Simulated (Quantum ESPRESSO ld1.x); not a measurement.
U III, 90 electrons, occupied as [Rn] 5f(up 4, down 0).

All-electron calculation, scalar-relativistic Kohn-Sham, LDA (Slater exchange, Perdew-Zunger correlation), spin-polarised, spherical densities, point nucleus. Program: ld1.x of Quantum ESPRESSO 7.5.

Energy parts (hartree):
| part | energy |
|---|---|
| total | -27964.519 |
| kinetic | 32923.395 |
| electron-nucleus | -70811.418 |
| Hartree | 10381.523 |
| exchange-correlation | -458.019 |

Orbitals (lengths in bohr, moments of r in powers of bohr; <r^-3> diverges for s and p1/2):
orbital  occ.  eigenvalue (hartree)      <r>  <r^-3>   <1/r>      <r^2>
1s up       1              -4264.16  0.01364       -   123.0  0.0002615
1s down     1              -4264.16  0.01364       -   123.0  0.0002615
2s up       1              -797.591  0.05730       -   28.96   0.003909
2s down     1              -797.590  0.05730       -   28.96   0.003909
2p up       3              -662.488  0.05341   47500   24.15   0.003498
2p down     3              -662.487  0.05341   47500   24.15   0.003498
3s up       1              -201.596   0.1479       -   10.67    0.02505
3s down     1              -201.585   0.1479       -   10.67    0.02505
3p up       3              -164.118   0.1522   11520   9.315    0.02688
3p down     3              -164.106   0.1522   11520   9.316    0.02688
3d up       5              -131.671   0.1384    1280   8.646    0.02237
3d down     5              -131.662   0.1384    1280   8.646    0.02237
4s up       1              -51.5739   0.3203       -   4.656     0.1157
4s down     1              -51.5655   0.3203       -   4.655     0.1157
4p up       3              -39.3362   0.3452    3030   4.091     0.1353
4p down     3              -39.3285   0.3452    3029   4.091     0.1353
4d up       5              -27.0531   0.3582   306.7   3.696     0.1476
4d down     5              -27.0447   0.3582   306.7   3.696     0.1476
4f up       7              -14.0238   0.3547   68.45   3.352     0.1474
4f down     7              -14.0119   0.3546   68.46   3.353     0.1473
5s up       1              -11.7358   0.6671       -   2.099     0.4974
5s down     1              -11.6970   0.6662       -   2.103     0.4961
5p up       3              -7.95138   0.7525   717.0   1.807     0.6356
5p down     3              -7.90093   0.7511   720.9   1.811     0.6333
5d up       5              -3.99056   0.8872   58.53   1.492     0.8945
5d down     5              -3.92747   0.8852   58.99   1.497     0.8907
5f up       4              -0.52352    1.523   5.108  0.8877      2.893
5f down     0              -0.45884    1.574   4.944  0.8700      3.140
6s up       1              -2.17311    1.480       -  0.8893      2.448
6s down     1              -2.10334    1.487       -  0.8847      2.472
6p up       3              -1.28121    1.831   112.5  0.7040      3.768
6p down     3              -1.22477    1.850   109.0  0.6956      3.851

The highest occupied level is 5f up at -14.246 eV. Summed over all electrons, <r^2> = 58.12 bohr^2, which gives a Langevin (diamagnetic) susceptibility term of -46 x 10^-6 cm^3/mol. Spin moment in Bohr magnetons: 4. The density falls to 0.001 e/bohr^3 at r = 3.83 bohr.

Time and hardware: the calculation behind this took 1 s (wall time) on one thread (processor not recorded).
